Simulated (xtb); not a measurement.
xtb input (GFN2-xTB):

```bash
xtb mol.xyz --gfn 2 --sp --chrg 0 --uhf 1
```
mol.xyz:
```
8

N      1.34124605    -0.63112076     0.03977880
B      0.02705787     0.00406286     0.00419266
N     -1.17150557    -0.72202295     0.15891428
O     -0.05513706     1.35339272    -0.26907372
H      1.57586930    -1.09217537     0.91983713
H     -2.06291184    -0.31699704    -0.07307637
H     -1.20102357    -1.70756317     0.34658722
H      0.80568989     1.74128545    -0.45257299
```

Output:

```
           -------------------------------------------------
          |                Calculation Setup                |
           -------------------------------------------------

           -------------------------------------------------
          |                 G F N 2 - x T B                 |
           -------------------------------------------------

        Reference                      10.1021/acs.jctc.8b01176
      * Hamiltonian:
        H0-scaling (s, p, d)           1.850000    2.230000    2.230000
        zeta-weighting                 0.500000
      * Dispersion:
        s8                             2.700000
        a1                             0.520000
        a2                             5.000000
        s9                             5.000000
      * Repulsion:
        kExp                           1.500000    1.000000
        rExp                           1.000000
      * Coulomb:
        alpha                          2.000000
        third order                    shell-resolved
        anisotropic                    true
        a3                             3.000000
        a5                             4.000000
        cn-shift                       1.200000
        cn-exp                         4.000000
        max-rad                        5.000000

          ...................................................
          :                      SETUP                      :
          :.................................................:
          :  # basis functions                  20          :
          :  # atomic orbitals                  20          :
          :  # shells                           12          :
          :  # electrons                        23          :
          :  max. iterations                   250          :
          :  Hamiltonian                  GFN2-xTB          :
          :  restarted?                      false          :
          :  GBSA solvation                  false          :
          :  PC potential                    false          :
          :  electronic temp.          300.0000000     K    :
          :  accuracy                    1.0000000          :
          :  -> integral cutoff          0.2500000E+02      :
          :  -> integral neglect         0.1000000E-07      :
          :  -> SCF convergence          0.1000000E-05 Eh   :
          :  -> wf. convergence          0.1000000E-03 e    :
          :  Broyden damping             0.4000000          :
          :  net charge                          0          :
          :  unpaired electrons                  1          :
          ...................................................

 iter      E             dE          RMSdq      gap      omega  full diag
   1    -13.1969620 -0.131970E+02  0.747E+00    7.03       0.0  T
   2    -13.2602725 -0.633105E-01  0.459E+00    5.82       1.0  T
   3    -13.1843628  0.759097E-01  0.337E+00    7.43       1.0  T
   4    -13.2559399 -0.715771E-01  0.205E+00    6.43       1.0  T
   5    -13.2655556 -0.961568E-02  0.130E+00    6.52       1.0  T
   6    -13.2694192 -0.386362E-02  0.757E-01    6.67       1.0  T
   7    -13.2712054 -0.178617E-02  0.419E-01    6.83       1.0  T
   8    -13.2716985 -0.493103E-03  0.244E-01    6.87       1.0  T
   9    -13.2718365 -0.137987E-03  0.108E-01    6.90       1.0  T
  10    -13.2718280  0.852345E-05  0.901E-02    6.91       1.0  T
  11    -13.2718596 -0.316284E-04  0.144E-02    6.89       2.5  T
  12    -13.2718598 -0.219610E-06  0.528E-03    6.89       6.7  T
  13    -13.2718599 -0.123248E-06  0.120E-03    6.89      29.5  T
  14    -13.2718599 -0.470070E-08  0.145E-03    6.89      24.4  T
  15    -13.2718599 -0.642625E-08  0.431E-04    6.89      82.1  T
  16    -13.2718599 -0.453936E-09  0.134E-04    6.89     263.9  T

   *** convergence criteria satisfied after 16 iterations ***

         #    Occupation            Energy/Eh            Energy/eV
      -------------------------------------------------------------
         1        2.0000           -0.6679043             -18.1746
       ...           ...                  ...                  ...
         6        2.0000           -0.5099239             -13.8757
         7        2.0000           -0.4930959             -13.4178
         8        2.0000           -0.4764967             -12.9661
         9        2.0000           -0.4471393             -12.1673
        10        2.0000           -0.4075678             -11.0905
        11        1.8482           -0.3837133             -10.4414
        12        1.1518           -0.3804445             -10.3524 (HOMO)
        13                         -0.1271298              -3.4594 (LUMO)
        14                          0.0298524               0.8123
        15                          0.1255031               3.4151
        16                          0.1366123               3.7174
        17                          0.2099042               5.7118
       ...                                ...                  ...
        20                          0.5107884              13.8993
      -------------------------------------------------------------
                  HL-Gap            0.2533147 Eh            6.8930 eV
             Fermi-level           -0.3179331 Eh           -8.6514 eV

 SCC (total)                   0 d,  0 h,  0 min,  0.004 sec
 SCC setup                      ...        0 min,  0.000 sec (  1.816%)
 Dispersion                     ...        0 min,  0.000 sec (  0.890%)
 classical contributions        ...        0 min,  0.000 sec (  0.386%)
 integral evaluation            ...        0 min,  0.000 sec ( 12.224%)
 iterations                     ...        0 min,  0.002 sec ( 59.012%)
 molecular gradient             ...        0 min,  0.001 sec ( 22.814%)
 printout                       ...        0 min,  0.000 sec (  2.516%)

         :::::::::::::::::::::::::::::::::::::::::::::::::::::
         ::                     SUMMARY                     ::
         :::::::::::::::::::::::::::::::::::::::::::::::::::::
         :: total energy             -13.155803331619 Eh    ::
         :: gradient norm              0.034989308973 Eh/a0 ::
         :: HOMO-LUMO gap              6.893044272178 eV    ::
         ::.................................................::
         :: SCC energy               -13.271858888100 Eh    ::
         :: -> isotropic ES            0.073722934336 Eh    ::
         :: -> anisotropic ES          0.001911608859 Eh    ::
         :: -> anisotropic XC          0.008158900734 Eh    ::
         :: -> dispersion             -0.002766107573 Eh    ::
         :: repulsion energy           0.116055556481 Eh    ::
         :: add. restraining           0.000000000000 Eh    ::
         :: total charge               0.000000000002 e     ::
         :::::::::::::::::::::::::::::::::::::::::::::::::::::

           -------------------------------------------------
          |                Property Printout                |
           -------------------------------------------------

    * Orbital Energies and Occupations

         #    Occupation            Energy/Eh            Energy/eV
      -------------------------------------------------------------
         1        2.0000           -0.6679043             -18.1746
         2        2.0000           -0.6051882             -16.4680
         3        2.0000           -0.5731860             -15.5972
         4        2.0000           -0.5682478             -15.4628
         5        2.0000           -0.5224926             -14.2177
         6        2.0000           -0.5099239             -13.8757
         7        2.0000           -0.4930959             -13.4178
         8        2.0000           -0.4764967             -12.9661
Note: The following floating-point exceptions are signalling: IEEE_UNDERFLOW_FLAG IEEE_DENORMAL
normal termination of xtb
         9        2.0000           -0.4471393             -12.1673
        10        2.0000           -0.4075678             -11.0905
        11        1.8482           -0.3837133             -10.4414
        12        1.1518           -0.3804445             -10.3524 (HOMO)
        13                         -0.1271298              -3.4594 (LUMO)
        14                          0.0298524               0.8123
        15                          0.1255031               3.4151
        16                          0.1366123               3.7174
        17                          0.2099042               5.7118
        18                          0.3120453               8.4912
        19                          0.4725544              12.8589
        20                          0.5107884              13.8993
      -------------------------------------------------------------
                  HL-Gap            0.2533147 Eh            6.8930 eV
             Fermi-level           -0.3179331 Eh           -8.6514 eV

     #   Z          covCN         q      C6AA      α(0)
     1   7 N        1.698    -0.392    30.980     8.228
     2   5 B        2.465     0.413    17.916     7.516
     3   7 N        2.561    -0.344    28.887     7.982
     4   8 O        1.592    -0.476    22.421     6.390
     5   1 H        0.860     0.151     1.397     1.851
     6   1 H        0.860     0.179     1.221     1.731
     7   1 H        0.861     0.168     1.285     1.776
     8   1 H        0.805     0.303     0.712     1.325

 Mol. C6AA /au·bohr⁶  :        579.577357
 Mol. C8AA /au·bohr⁸  :      12925.703173
 Mol. α(0) /au        :         36.799960

Wiberg/Mayer (AO) data.
largest (>0.10) Wiberg bond orders for each atom

 ---------------------------------------------------------------------------
     #   Z sym  total        # sym  WBO       # sym  WBO       # sym  WBO
 ---------------------------------------------------------------------------
     1   7 N    2.229 --     2 B    1.097     5 H    0.951     3 N    0.110
     2   5 B    3.421 --     3 N    1.193     4 O    1.107     1 N    1.097
     3   7 N    3.281 --     2 B    1.193     7 H    0.961     6 H    0.951
                             1 N    0.110
     4   8 O    2.121 --     2 B    1.107     8 H    0.890
     5   1 H    0.975 --     1 N    0.951
     6   1 H    0.965 --     3 N    0.951
     7   1 H    0.972 --     3 N    0.961
     8   1 H    0.908 --     4 O    0.890
 ---------------------------------------------------------------------------

Topologies differ in total number of bonds
Writing topology from bond orders to xtbtopo.mol

molecular dipole:
                 x           y           z       tot (Debye)
 q only:       -0.330      -0.240       0.200
   full:       -0.415      -0.318       0.371       1.629
molecular quadrupole (traceless):
                xx          xy          yy          xz          yz          zz
 q only:        0.398       3.768       0.420       0.541      -1.406      -0.818
  q+dip:        0.617       4.783       0.499       1.546      -2.249      -1.116
   full:        0.068       5.098       0.728       1.702      -2.143      -0.796

           -------------------------------------------------
          | TOTAL ENERGY              -13.155803331619 Eh   |
          | GRADIENT NORM               0.034989308973 Eh/α |
          | HOMO-LUMO GAP               6.893044272178 eV   |
           -------------------------------------------------

------------------------------------------------------------------------
------------------------------------------------------------------------
 total:
 SCF:
```
